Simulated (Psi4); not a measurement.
C5H5In, charge -1, doublet, at the geometry of the source list (a state made from the parent by changing its charge; the spin is typed, not shown lowest) (core potentials on In) (a gas-phase anion, which may not be bound at this level); HF/def2-SVP run with Psi4.

The Psi4 input:
```
memory 2 GB

molecule {
-1 2
In    1.50180000    0.15170000   -1.54640000
C     0.36990000   -1.04090000    0.48350000
C    -0.63820000   -0.90110000   -0.48390000
C    -0.91920000    0.46900000   -0.62320000
C    -0.08390000    1.17480000    0.25720000
C     0.71380000    0.24120000    0.94120000
H     0.72700000   -1.97450000    0.89300000
H    -1.19070000   -1.70740000   -0.94410000
H    -1.72360000    0.89110000   -1.20750000
H    -0.13520000    2.23310000    0.46670000
H     1.37820000    0.46310000    1.76370000
}

set {
  basis def2-svp
  reference uhf
  d_convergence 1e-8
}

energy('scf')
print_variables()
```

It wrote (shortened):

```
   => Loading Basis Set <=

    Name: DEF2-SVP
    Role: ORBITAL
    Keyword: BASIS

    !!!  WARNING: ECP capability is in beta. Please check occupations closely.  !!!

         ---------------------------------------------------------
                                   SCF
               by Justin Turney, Rob Parrish, Andy Simmonett
                          and Daniel G. A. Smith
                              UHF Reference
         ---------------------------------------------------------

  ==> Geometry <==

    Molecular point group: c1
    Full point group: C1

    Geometry (in Angstrom), charge = -1, multiplicity = 2:

       Center              X                  Y                   Z               Mass
    ------------   -----------------  -----------------  -----------------  -----------------
         IN           0.585288925052     0.059161930734    -0.602710331286   114.903878776000
         C           -0.546611074948    -1.133438069266     1.427189668714    12.000000000000
         C           -1.554711074948    -0.993638069266     0.459789668714    12.000000000000
         C           -1.835711074948     0.376461930734     0.320489668714    12.000000000000
         C           -1.000411074948     1.082261930734     1.200889668714    12.000000000000
         C           -0.202711074948     0.148661930734     1.884889668714    12.000000000000
         H           -0.189511074948    -2.067038069266     1.836689668714     1.007825032230
         H           -2.107211074948    -1.799938069266    -0.000410331286     1.007825032230
         H           -2.640111074948     0.798561930734    -0.263810331286     1.007825032230
         H           -1.051711074948     2.140561930734     1.410389668714     1.007825032230
         H            0.461688925052     0.370561930734     2.707389668714     1.007825032230

  Running in c1 symmetry.

  Rotational constants: A =      0.15103  B =      0.05992  C =      0.05991 [cm^-1]
  Rotational constants: A =   4527.80686  B =   1796.28419  C =   1796.09308 [MHz]
  Nuclear repulsion =  294.312630923529355

  Charge       = -1
  Multiplicity = 2
  Electrons    = 57
  Nalpha       = 29
  Nbeta        = 28

  ==> Algorithm <==

  SCF Algorithm Type is DF.
  DIIS enabled.
  MOM disabled.
  Fractional occupation disabled.
  Guess Type is SAD.
  Energy threshold   = 1.00e-06
  Density threshold  = 1.00e-08
  Integral threshold = 1.00e-12

  ==> Primary Basis <==

  Basis Set: DEF2-SVP
    Blend: DEF2-SVP
    Number of shells: 55
    Number of basis functions: 121
    Number of Cartesian functions: 128
    Spherical Harmonics?: true
    Max angular momentum: 2

  Core potential: DEF2-SVP
    Number of shells: 4
    Number of ECP primitives: 18
    Number of ECP core electrons: 28
    Max angular momentum: 3

   => Loading Basis Set <=

    Name: (DEF2-SVP AUX)
    Role: JKFIT
    Keyword: DF_BASIS_SCF

  ==> Integral Setup <==

  SCF_SUBTYPE=INCORE selected. In-core MEM_DF algorithm will be used.
  Using in-core AOs.

  ==> MemDFJK: Density-Fitted J/K Matrices <==

    J tasked:                   Yes
    K tasked:                   Yes
    wK tasked:                   No
    Algorithm:                 Core
    Schwarz Cutoff:           1E-12
    Mask sparsity (%):       0.2732
    Fitting Condition:        1E-10

   => Auxiliary Basis Set <=

  Basis Set: (DEF2-SVP AUX)
    Blend: DEF2-UNIVERSAL-JKFIT
    Number of shells: 201
    Number of basis functions: 683
    Number of Cartesian functions: 854
    Spherical Harmonics?: true
    Max angular momentum: 5

  Minimum eigenvalue in the overlap matrix is 7.7279830173E-04.
  Reciprocal condition number of the overlap matrix is 1.0642496584E-04.
    Using symmetric orthogonalization.

  ==> Pre-Iterations <==

  SCF Guess: Superposition of Atomic Densities via on-the-fly atomic UHF (no occupation information).

   -------------------------
    Irrep   Nso     Nmo
   -------------------------
     A        121     121
[...]
   @DF-UHF iter  68:  -381.26573810469313    1.16726e-08   4.28517e-07 DIIS
   @DF-UHF iter  69:  -381.26573810962566   -4.93253e-09   4.27445e-07 DIIS
   @DF-UHF iter  70:  -381.26573849199730   -3.82372e-07   2.82472e-07 DIIS
   @DF-UHF iter  71:  -381.26573845747077    3.45265e-08   2.74171e-07 DIIS
   @DF-UHF iter  72:  -381.26573837746463    8.00061e-08   2.65947e-07 DIIS
   @DF-UHF iter  73:  -381.26573844820012   -7.07355e-08   2.64581e-07 DIIS
   @DF-UHF iter  74:  -381.26573858449927   -1.36299e-07   3.18633e-07 DIIS
   @DF-UHF iter  75:  -381.26573858006981    4.42947e-09   2.53280e-07 DIIS
   @DF-UHF iter  76:  -381.26573836114233    2.18927e-07   2.42456e-07 DIIS
   @DF-UHF iter  77:  -381.26573800041484    3.60727e-07   2.44401e-07 DIIS
   @DF-UHF iter  78:  -381.26573732154782    6.78867e-07   2.82066e-07 DIIS
   @DF-UHF iter  79:  -381.26573562896817    1.69258e-06   9.17774e-07 DIIS
   @DF-UHF iter  80:  -381.26573436868586    1.26028e-06   4.20486e-06 DIIS
   @DF-UHF iter  81:  -381.26573130500066    3.06369e-06   6.51155e-06 DIIS
   @DF-UHF iter  82:  -381.26573115919985    1.45801e-07   6.83942e-06 DIIS
   @DF-UHF iter  83:  -381.26573037683437    7.82365e-07   7.75625e-06 DIIS
   @DF-UHF iter  84:  -381.26572991811344    4.58721e-07   8.37550e-06 DIIS
   @DF-UHF iter  85:  -381.26573173795634   -1.81984e-06   4.95580e-06 DIIS
   @DF-UHF iter  86:  -381.26573221098539   -4.73029e-07   3.23738e-06 DIIS
   @DF-UHF iter  87:  -381.26573214268558    6.82998e-08   3.70737e-06 DIIS
   @DF-UHF iter  88:  -381.26573266051128   -5.17826e-07   2.53818e-06 DIIS
   @DF-UHF iter  89:  -381.26573271944977   -5.89385e-08   6.46714e-07 DIIS
   @DF-UHF iter  90:  -381.26573274654015   -2.70904e-08   2.66760e-07 DIIS
   @DF-UHF iter  91:  -381.26573209300659    6.53534e-07   4.31705e-07 DIIS
   @DF-UHF iter  92:  -381.26573180032346    2.92683e-07   1.82518e-07 DIIS
   @DF-UHF iter  93:  -381.26573139005166    4.10272e-07   1.75198e-07 DIIS
   @DF-UHF iter  94:  -381.26573094191610    4.48136e-07   6.72667e-07 DIIS
   @DF-UHF iter  95:  -381.26573052931246    4.12604e-07   4.02741e-07 DIIS
   @DF-UHF iter  96:  -381.26572957054515    9.58767e-07   2.07204e-06 DIIS
   @DF-UHF iter  97:  -381.26572955869671    1.18484e-08   1.89867e-06 DIIS
   @DF-UHF iter  98:  -381.26572969736111   -1.38664e-07   9.06618e-07 DIIS
   @DF-UHF iter  99:  -381.26572945657949    2.40782e-07   1.47213e-06 DIIS
   @DF-UHF iter 100:  -381.26572944991142    6.66807e-09   1.25655e-06 DIIS

PsiException: Could not converge SCF iterations in 100 iterations.

  Failed to converge.

Traceback (most recent call last):
  File "psi4", line 375, in <module>
  File "<string>", line 33, in <module>
  File "site-packages/psi4/driver/driver.py", line 533, in energy
  File "site-packages/psi4/driver/procrouting/proc.py", line 2760, in run_scf
  File "site-packages/psi4/driver/procrouting/proc.py", line 2047, in scf_helper
  File "site-packages/psi4/driver/procrouting/scf_proc/scf_iterator.py", line 93, in scf_compute_energy
  File "site-packages/psi4/driver/procrouting/scf_proc/scf_iterator.py", line 86, in scf_compute_energy
  File "site-packages/psi4/driver/procrouting/scf_proc/scf_iterator.py", line 609, in scf_iterate

psi4.driver.p4util.exceptions.SCFConvergenceError: Could not converge SCF iterations in 100 iterations.

Printing out the relevant lines from the Psithon --> Python processed input file:
    """)
    core.IO.set_default_namespace("")
    core.set_global_option("BASIS", "def2-svp")
    core.set_global_option("REFERENCE", "uhf")
    core.set_global_option("D_CONVERGENCE", 1e-8)
--> energy('scf')
    print_variables()

!-------------------------------------------------------!
!                                                       !
!  Could not converge SCF iterations in 100 iterations. !
!                                                       !
!-------------------------------------------------------!
```

Convergence was not reached.
